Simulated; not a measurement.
The numbers below are computed, except where a source is named.
Problem. Species: No XVI. Configuration: [Hg] 5f7. Code: a radial shooting solver on a logarithmic mesh with Libxc functionals. Model: Dirac Kohn-Sham, exchange-only PBE, spin-unpolarised, spherical densities, finite nucleus; open shells fill j = l - 1/2 first; Fermi nuclear charge, rms radius 5.9 fm (estimated from 0.836 A^(1/3) + 0.57 fm). Some entries of the table are withheld. Estimate them.

orbital  occ.  eigenvalue (eV)  <r^2> (bohr^2)
1s1/2       2        -149767.7       0.0001930
2s1/2       2        -29373.63        0.002789
2p1/2       2        -28487.94        0.001866
2p3/2       4        -22001.63        0.003019
3s1/2       2        -7866.164         0.01816
3p1/2       2              (1)         0.01609
3p3/2       4              (2)         0.02209
3d3/2       4        -5258.464         0.01635
3d5/2       6        -4968.377         0.01791
4s1/2       2        -2330.066         0.08242
4p1/2       2        -2133.616         0.08098
4p3/2       4        -1712.625          0.1062
4d3/2       4        -1403.253             (3)
4d5/2       6        -1329.333             (4)
4f5/2       6        -921.9855         0.09846
4f7/2       8        -901.1595          0.1019
5s1/2       2        -758.2011          0.3293
5p1/2       2        -675.2134          0.3474
5p3/2       4        -561.5180          0.4493
5d3/2       4        -438.4184          0.5189
5d5/2       6        -420.8939          0.5544
6s1/2       2        -316.5292           1.234
5f5/2       6        -277.3147          0.7630
5f7/2       1        -273.7287          0.7852

Solution. 
(1) 3p1/2 eigenvalue (eV): -7448.828
(2) 3p3/2 eigenvalue (eV): -5914.375
(3) 4d3/2 <r^2> (bohr^2): 0.1028
(4) 4d5/2 <r^2> (bohr^2): 0.1103

Timing: the run behind this took 0.19 s on one thread (processor not recorded).
